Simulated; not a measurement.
Nudged elastic band run: CH6BFO

input.yaml

```yaml
crystal:
  periodic: [false, false, false]
  atoms:
    - { symbol: B, position_ang: [0.075321, -0.007305, 0.145273] }
    - { symbol: F, position_ang: [0.138674, -0.663345, 1.35664] }
    - { symbol: C, position_ang: [1.395481, -0.012908, -0.734199] }
    - { symbol: H, position_ang: [1.531042, -1.007854, -1.176832] }
    - { symbol: H, position_ang: [1.351352, 0.699821, -1.565829] }
    - { symbol: H, position_ang: [2.306915, 0.190631, -0.152647] }
    - { symbol: H, position_ang: [-1.007031, -0.055509, -0.391806] }
    - { symbol: O, position_ang: [0.009652, 1.678131, 0.734907] }
    - { symbol: H, position_ang: [0.881456, 1.842438, 1.129381] }
    - { symbol: H, position_ang: [-0.607862, 1.6324, 1.482714] }
basis:
  gaussian: { orbitals: "6-31G*" }
hamiltonian:
  xc: pbe0
  dispersion: d4
neb:
  order_check: false
  images: 5
  f_tol: 0.05
  max_iterations: 60
  final_atoms:
    - { symbol: B, position_ang: [0.15676354, 0.61999277, -0.2900385] }
    - { symbol: F, position_ang: [-0.65195548, -0.39118048, 2.34337407] }
    - { symbol: C, position_ang: [1.49285485, 0.11304841, -0.92480315] }
    - { symbol: H, position_ang: [1.58070032, -0.96944782, -0.75939469] }
    - { symbol: H, position_ang: [1.47573614, 0.24350208, -2.01442642] }
    - { symbol: H, position_ang: [2.40274442, 0.58734795, -0.5365505] }
    - { symbol: H, position_ang: [-0.92049503, 0.23963467, -0.64794226] }
    - { symbol: O, position_ang: [0.11919677, 1.5518616, 0.71782876] }
    - { symbol: H, position_ang: [1.00767112, 1.8348934, 0.97772059] }
    - { symbol: H, position_ang: [-0.58821665, 0.46684743, 1.96183411] }
  initial_path:
    images:
      - { positions_ang: [[0.075321, -0.007305, 0.145273], [0.138674, -0.663345, 1.35664], [1.395481, -0.012908, -0.734199], [1.531042, -1.007854, -1.176832], [1.351352, 0.699821, -1.565829], [2.306915, 0.190631, -0.152647], [-1.007031, -0.055509, -0.391806], [0.009652, 1.678131, 0.734907], [0.881456, 1.842438, 1.129381], [-0.607862, 1.6324, 1.482714]] }
      - { positions_ang: [[0.04484868, 0.00437543, 0.09093909], [0.08012371, -0.44668742, 1.45497155], [1.38972834, -0.01195381, -0.75664054], [1.57621521, -1.02673928, -1.11593746], [1.32589822, 0.64224228, -1.63300622], [2.25856671, 0.28739991, -0.16429975], [-1.01742118, -0.00863011, -0.46931305], [0.04658347, 1.66222043, 0.67755494], [0.75708401, 1.7680236, 1.25138085], [-0.38662717, 1.42624898, 1.49195259]] }
      - { positions_ang: [[0.01437636, 0.01605585, 0.03660519], [0.02157342, -0.23002983, 1.5533031], [1.38397568, -0.01099962, -0.77908209], [1.62138842, -1.04562456, -1.05504292], [1.30044444, 0.58466356, -1.70018344], [2.21021842, 0.38416881, -0.1759525], [-1.02781136, 0.03824877, -0.5468201], [0.08351493, 1.64630987, 0.62020289], [0.63271201, 1.69360919, 1.3733807], [-0.16539233, 1.22009796, 1.50119118]] }
      - { positions_ang: [[-0.01609596, 0.02773628, -0.01772872], [-0.03697686, -0.01337225, 1.65163465], [1.37822303, -0.01004543, -0.80152363], [1.66656163, -1.06450984, -0.99414838], [1.27499067, 0.52708485, -1.76736065], [2.16187013, 0.48093772, -0.18760526], [-1.03820154, 0.08512766, -0.62432716], [0.1204464, 1.6303993, 0.56285083], [0.50834002, 1.61919479, 1.49538055], [0.0558425, 1.01394694, 1.51042976]] }
      - { positions_ang: [[0.04152387, 0.22515511, -0.10849865], [-0.24196973, -0.13930833, 1.88221446], [1.41643363, 0.03098585, -0.8426168], [1.63794119, -1.0328225, -0.91589715], [1.34190582, 0.43255726, -1.84971591], [2.24216156, 0.51640779, -0.30392034], [-0.99896604, 0.13663, -0.63219886], [0.12002985, 1.60422007, 0.61451014], [0.67478372, 1.69109432, 1.32282723], [-0.15884388, 0.83158044, 1.66089788]] }
      - { positions_ang: [[0.09914371, 0.42257394, -0.19926857], [-0.44696261, -0.26524441, 2.11279426], [1.45464424, 0.07201713, -0.88370998], [1.60932076, -1.00113516, -0.83764592], [1.40882098, 0.33802967, -1.93207116], [2.32245299, 0.55187787, -0.42023542], [-0.95973053, 0.18813233, -0.64007056], [0.11961331, 1.57804083, 0.66616945], [0.84122742, 1.76299386, 1.15027391], [-0.37353027, 0.64921393, 1.81136599]] }
      - { positions_ang: [[0.15676354, 0.61999277, -0.2900385], [-0.65195548, -0.39118048, 2.34337407], [1.49285485, 0.11304841, -0.92480315], [1.58070032, -0.96944782, -0.75939469], [1.47573614, 0.24350208, -2.01442642], [2.40274442, 0.58734795, -0.5365505], [-0.92049503, 0.23963467, -0.64794226], [0.11919677, 1.5518616, 0.71782876], [1.00767112, 1.8348934, 0.97772059], [-0.58821665, 0.46684743, 1.96183411]] }
```

Run as:

```bash
$ dft run input.yaml --threads 1 --pin off --max-ram 2048MiB --backend cpu --events-out ev --progress --plain --runs-dir out
```

Output, in part (warnings, iteration lines, the closing report on the highest movable image, with atoms numbered from 0):

```
NEB end point (image 0): max|allowed force component| = 1.713e-2 eV/Å (the criterion of neb.relax_end_points is 1.000e-2)
NEB end point (image 6): max|allowed force component| = 1.069e-2 eV/Å (the criterion of neb.relax_end_points is 1.000e-2)
NEB iter   1: max|band force component| = 7.868e0 eV/Å  barrier→ = 5.7303 eV  barrier← = 5.3399 eV  Δτ_max = 0.1972 Å  (168 SCF iters)
NEB iter   2: max|band force component| = 3.267e0 eV/Å  barrier→ = 2.9123 eV  barrier← = 2.5219 eV  Δτ_max = 0.2000 Å  (138 SCF iters)
NEB iter   3: max|band force component| = 2.027e0 eV/Å  barrier→ = 1.8322 eV  barrier← = 1.4418 eV  Δτ_max = 0.1943 Å  (136 SCF iters)
NEB iter   4: max|band force component| = 1.511e0 eV/Å  barrier→ = 1.0651 eV  barrier← = 0.6748 eV  Δτ_max = 0.1518 Å  (131 SCF iters)
NEB iter   5: max|band force component| = 9.060e-1 eV/Å  barrier→ = 0.9170 eV  barrier← = 0.5266 eV  Δτ_max = 0.1950 Å  (133 SCF iters)
NEB iter   6: max|band force component| = 7.135e-1 eV/Å  barrier→ = 0.8364 eV  barrier← = 0.4461 eV  Δτ_max = 0.1967 Å  (129 SCF iters)
NEB iter   7: max|band force component| = 1.444e0 eV/Å  barrier→ = 0.8176 eV  barrier← = 0.4273 eV  Δτ_max = 0.0603 Å  (125 SCF iters)
NEB iter   8: max|band force component| = 5.620e-1 eV/Å  barrier→ = 0.7520 eV  barrier← = 0.3617 eV  CI = image 3  Δτ_max = 0.0992 Å  (123 SCF iters)
NEB iter   9: max|band force component| = 5.212e-1 eV/Å  barrier→ = 0.8250 eV  barrier← = 0.4347 eV  CI = image 3  Δτ_max = 0.0519 Å  (121 SCF iters)
NEB iter  10: max|band force component| = 1.876e-1 eV/Å  barrier→ = 0.8110 eV  barrier← = 0.4206 eV  CI = image 3  Δτ_max = 0.0302 Å  (119 SCF iters)
NEB iter  11: max|band force component| = 8.078e-2 eV/Å  barrier→ = 0.8058 eV  barrier← = 0.4155 eV  CI = image 3  Δτ_max = 0.0079 Å  (118 SCF iters)
NEB iter  12: max|band force component| = 2.228e-2 eV/Å  barrier→ = 0.8057 eV  barrier← = 0.4153 eV  CI = image 3  Δτ_max = 0.0000 Å  (227 SCF iters)
Total energy: -6568.49541976 eV, -241.3877543902 hartree
Atom 0 at     0.003685     0.339040     0.004210 Å, force    -0.015987     0.005324    -0.000888 eV/Å
Atom 1 at    -0.030287    -0.399507     1.526727 Å, force     0.001213     0.018313     0.004586 eV/Å
Atom 2 at     1.377008     0.031620    -0.699960 Å, force     0.011434    -0.001205    -0.004084 eV/Å
Atom 3 at     1.468218    -1.028985    -0.957658 Å, force    -0.003845    -0.000488    -0.000136 eV/Å
Atom 4 at     1.447076     0.589407    -1.643069 Å, force     0.002967     0.001192    -0.000554 eV/Å
Atom 5 at     2.252217     0.296673    -0.090641 Å, force     0.001823    -0.001910     0.003490 eV/Å
Atom 6 at    -1.046340     0.052215    -0.491759 Å, force     0.003556    -0.002272     0.003051 eV/Å
Atom 7 at    -0.083419     1.641517     0.759642 Å, force    -0.006460     0.004824     0.009591 eV/Å
Atom 8 at     0.778910     2.082499     0.764909 Å, force    -0.001584    -0.007956    -0.002916 eV/Å
Atom 9 at    -0.092068     0.692021     1.655200 Å, force     0.006882    -0.015821    -0.012140 eV/Å
Dipole moment:     0.361793     0.306949     0.114294 e Å
```

The forces met the threshold. A vibrational analysis at the climbing image gives one clearly imaginary mode, 764i cm⁻¹: a first-order saddle point. The orbitals stay closed-shell, which can raise the energy where a bond breaks towards radicals; this wasn't checked here.

Final band (atoms are numbered from 1 in the order of the input):

| image | path coordinate (Å) | energy (kJ/mol) | B1–F2 (Å) | O8–H10 (Å) | F2–H10 (Å) |
| --- | --- | --- | --- | --- | --- |
| 0 | 0.00 | 0.0 | 1.38 | 0.97 | 2.42 |
| 1 | 0.54 | 1.0 | 1.38 | 0.97 | 2.20 |
| 2 | 1.08 | 14.9 | 1.43 | 0.99 | 1.69 |
| 3 | 1.62 | 77.7 | 1.69 | 1.31 | 1.10 |
| 4 | 2.25 | 44.9 | 2.33 | 1.77 | 0.95 |
| 5 | 2.88 | 38.6 | 2.74 | 1.83 | 0.94 |
| 6 | 3.52 | 37.7 | 2.93 | 1.80 | 0.94 |

Time of the run: 2.7 min on 1 thread of Arm Neoverse V1, with other jobs on the host, peak memory 0.14 GiB.
